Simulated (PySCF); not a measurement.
Relaxation of singlet AcH₄⁻

Computed with PBE0/[Ac Stuttgart RSC 1997 with ECP60, H def2-TZVP], scalar-relativistic core potentials, density fitting, no spin–orbit coupling, PySCF. A (50,194) grid was used.

A hand-made tetrahedral start, of Td symmetry, held to at least that symmetry:

Coordinates in bohr (charge -1 multiplicity 1):
```
Ac    0.0000    0.0000    0.0000
H     3.3637   -0.0001    2.3785
H    -3.3637    0.0000    2.3785
H     0.0001    3.3638   -2.3784
H    -0.0001   -3.3636   -2.3786
```

Optimiser trace:
| step | E − E(last) (kJ/mol) | largest gradient (Eh/bohr) |
| --- | --- | --- |
| 0 | 16.54 | 0.01209 |
| 1 | 8.04 | 0.00818 |
| 2 | 0.29 | 0.00146 |
| 3 | 0.00 | 0.00016 |
| 4 | 0.00 | 0.00000 |

It ends at Td with Ac–H 2.298 Å (×4); H–Ac–H 109.5° (×6). A frequency run shows a minimum. Other isomers or separated fragments may lie lower.

Final geometry:
Coordinates in bohr (charge -1 multiplicity 1):
```
Ac    0.0000    0.0000    0.0000
H     3.5464   -0.0001    2.5077
H    -3.5464    0.0000    2.5077
H     0.0001    3.5465   -2.5076
H    -0.0001   -3.5464   -2.5078
```

The basis has no diffuse functions, which an anion would want. No spin–orbit coupling is included, which matters more the heavier the element.

Timing: of two timed runs behind this (inputs of 5 atoms), the shorter took 14 s of wall time and the longer 20 s, on 4 threads (processor not recorded).
